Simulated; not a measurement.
Born–Oppenheimer molecular dynamics of CH9ClFNSi (14 atoms, charge 0, multiplicity 1). It starts from a rough guess of a transition structure, not a stationary point.

All numbers below come from UHF/STO-3G.

| Item | Value |
| --- | --- |
| ensemble | NVE (velocity Verlet) |
| time step | 0.5 fs |
| steps asked | 150 |
| starting velocities drawn for | 300 K |
| seed | 503673 |

First frame:

```xyz
14
Properties=species:S:1:pos:R:3
Si -1.335 -0.702 0.102
C -0.269 1.133 0.558
H -1.060 -1.234 -1.223
H -1.787 -1.284 1.348
Cl -3.104 0.304 -0.429
H 1.228 -1.222 -0.066
F 0.322 -1.737 0.542
H 0.692 0.499 -0.243
N 1.735 -0.180 -0.726
H 0.533 1.152 1.297
H -0.187 1.924 -0.188
H -1.128 1.481 1.144
H 1.737 -0.285 -1.726
H 2.623 0.154 -0.390
```

(1) What does the run give?

(2) What happens to the structure?

(3) How do temperature and energy run in time?

Results:

(1) All steps were run.

```yaml
steps_done: 150
time_covered: 75 fs
mean_temperature_over_the_second_half: 1922 K
spread_of_the_potential_energy_over_the_second_half: 41.4 meV per atom
mean_potential_energy_of_the_second_half_above_the_start: -181.0 meV per atom
```

The conserved energy stayed within 4.2 meV per atom of its start (net change -2.3 meV per atom), so there is no drift, though single steps change it by up to 46 meV in the whole system, a sign of fast motions only just resolved. The system heated up, since it started high on the potential surface and ran downhill. A run of 0.075 ps of so small a system gives no equilibrium averages. The orbitals stay closed-shell, which can raise the energy where a bond breaks towards radicals; this wasn't checked here. Limits of this set-up: minimal basis.

(2) The step under study would form Si1–F7, H6–N9, C2–H8 and break Si1–C2, H6–F7, H8–N9. These pairs go: Si1–F7 2.00 → 2.12 Å, H6–N9 1.33 → 1.75 Å, C2–H8 1.40 → 5.26 Å, Si1–C2 2.17 → 1.92 Å, H6–F7 1.21 → 0.93 Å, H8–N9 1.34 → 1.11 Å. In the last frame they stand as before the step (other bonds may differ from the relaxed reactants and products). These pairs come and go: their bonding changes 23 times, last at 74 of 75 fs, so the outcome isn't settled. It ends as CH5ClSi + FH + H3N. Pairs count as bonded within 1.25 times the sum of covalent radii (0.12 Å more for H–H). Another seed would give other details.

(3) 
```csv
time (fs),T (K),potential energy less start (eV),conserved less start (meV/atom)
0.0,300,0.000,0.00
3.5,1511,-1.937,-4.19
7.0,1731,-2.242,-1.64
10.5,1768,-2.286,-0.66
14.0,2195,-2.990,-3.63
17.5,1259,-1.491,-0.27
21.0,1658,-2.129,-1.61
24.5,1946,-2.571,-1.21
28.0,1689,-2.164,-0.65
31.5,2169,-2.952,-3.78
35.0,1787,-2.324,-1.25
38.5,1949,-2.567,-0.59
42.0,1873,-2.454,-1.00
45.5,1284,-1.531,-0.41
49.0,2221,-3.020,-2.87
52.5,2254,-3.059,-2.02
56.0,2178,-2.929,-1.19
59.5,1747,-2.255,-0.76
63.0,1005,-1.089,0.40
66.5,2097,-2.822,-2.45
70.0,2255,-3.054,-1.54
73.5,2481,-3.407,-1.73
```

Run time: 5.1 min on 1 CPU thread of a shared host.
